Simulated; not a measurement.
Reactions of Ge2H6O2, SMILES `[OH][GeH2][GeH2][OH]`.

Program: an electronic-structure code. Geometries: PBE0-D4/def2-TZVP. ΔE: electronic, gas phase. CCSD(T)/CBS is the MP2 limit (def2-TZVPP, def2-QZVPP) plus CCSD(T) − MP2 in def2-TZVPP, frozen cores. This one scheme is used for every species. Elements past krypton have def2 core potentials. For Ge, I, Se outer-core shells are correlated without core-valence functions, which leaves a few kJ/mol of doubt a bond. Scalar relativity is left out up to krypton. One conformer a species, not always the lowest.

(1) Order these by ΔE at CCSD(T)/CBS, lowest first. (An estimate is asked.)
A. `[OH][GeH2][GeH2][OH]` + `C[Se][SiH](O)F` → `C[Se][GeH2][OH]` + `[OH][GeH2][SiH](O)F`
B. `[OH][GeH2][GeH2][OH]` + silanol → `[OH][GeH2][O][SiH3]` + `[OH][GeH3]`
C. `[OH][GeH2][GeH2][OH]` + H₂ → `[OH][GeH3]` + `[OH][GeH3]`
D. `[OH][GeH2][GeH2][OH]` + CH₃NH₂ → `N[CH2][GeH2][OH]` + `[OH][GeH3]`
E. `[OH][GeH2][GeH2][OH]` + HI → `[OH][GeH2][I]` + `[OH][GeH3]`

Largest T1 diagnostic: 0.012, for `[OH][GeH2][SiH](O)F`.

Results:

(1) E (-17.0 kcal/mol), B (-9.3 kcal/mol), C (+0.9 kcal/mol), A (+4.8 kcal/mol), D (+8.4 kcal/mol).

Wall-clock times of runs on species here (2 to 11 atoms): CCSD(T)/def2-QZVPP single point (3 runs), 0.15 to 29 s each; CCSD(T)/def2-TZVPP single point (12 runs), 0.1 s to 4.5 min each. They ran on 2 to 4 threads of various AMD EPYC, Arm Neoverse and Intel Xeon processors (where recorded). Some hosts were shared, so the times are rough. The program was a development build.
